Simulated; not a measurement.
One group Y is varied and pulled off as a radical: adamantane-like cage (HGe)3(YGe)O6. Gas-phase values, no solvent. Each species was relaxed from one start; no search for lower structures was made at this level. Strings in code marks are SMILES.

A: Y = vinyl (adamantane-like cage (HGe)3(vinylGe)O6)
B: Y = trifluoromethyl (adamantane-like cage (HGe)3(trifluoromethylGe)O6)
C: Y = tert-butyl (adamantane-like cage (HGe)3(tert-butylGe)O6)
D: Y = cyclopentyl (adamantane-like cage (HGe)3(cyclopentylGe)O6)
E: Y = phenyl (adamantane-like cage (HGe)3(phenylGe)O6)
F: Y = isopropyl

**Question.** Rank these by HOMO (lowest first), as CAM-B3LYP-D3(BJ)/def2-SVP // PBE0-D3(BJ)/def2-SVP gives it.

**Answer.** B (-10.55 eV), A (-9.92 eV), D (-9.84 eV), F (-9.74 eV), C (-9.51 eV), E (-8.84 eV)
